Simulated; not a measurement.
`O=C1OCCO1` and `O=C1OCC(F)O1` differ in one atom or group.

PBE0-D4/def2-TZVP geometries, multiplicity 1.

| property | `O=C1OCCO1` |
| --- | --- |
| HOMO–LUMO gap (B3LYP/def2-TZVPP) / eV | 8.79 |
| size of the dipole moment (ωB97M-V/def2-TZVPP) / D | 5.38 |
| LUMO energy (PBE/def2-TZVPP) / eV | -0.17 |
| LUMO energy (B3LYP/def2-TZVPP) / eV | 0.43 |
| HOMO–LUMO gap (ωB97M-V/def2-TZVPP) / eV | 13.37 |
| LUMO energy (PBE0/def2-TZVPP) / eV | 0.80 |

Q: Give the same properties after the change, and the shifts. (Estimate.)

A: Computed: 
```tsv
property	`O=C1OCC(F)O1`	shift
HOMO–LUMO gap (B3LYP/def2-TZVPP) / eV	9.06	0.27
size of the dipole moment (ωB97M-V/def2-TZVPP) / D	4.76	-0.62
LUMO energy (PBE/def2-TZVPP) / eV	-0.58	-0.41
LUMO energy (B3LYP/def2-TZVPP) / eV	0.25	-0.18
HOMO–LUMO gap (ωB97M-V/def2-TZVPP) / eV	13.89	0.52
LUMO energy (PBE0/def2-TZVPP) / eV	0.59	-0.21
```

With PBE0 the HOMO falls by 0.44 eV and the LUMO falls by 0.21 eV, so the gap widens by about 0.23 eV. PBE moves the HOMO by -0.42 eV and ωB97M-V by -0.44 eV. Dipoles are sizes alone; their direction can turn.

B3LYP here is the variant with VWN-RPA as its local correlation; programs differ in this.

Positive LUMOs are unbound, so they and the gaps depend on the basis.

Wall times of runs on species here (10 atoms): PBE0-D4/def2-TZVPP single point (2 runs), 2.5 to 3.1 s each; B97M-V/def2-TZVPP single point (2 runs), 9 to 11 s each; PBE0-D4/def2-TZVP relaxation (2 runs), 24 to 44 s each; PBE0-D4/def2-TZVP vibrational analysis (2 runs), 2.2 to 3.1 min each. They ran on 4 threads of Arm Neoverse V1. The hosts were shared, so the times are rough. The program was a development build.
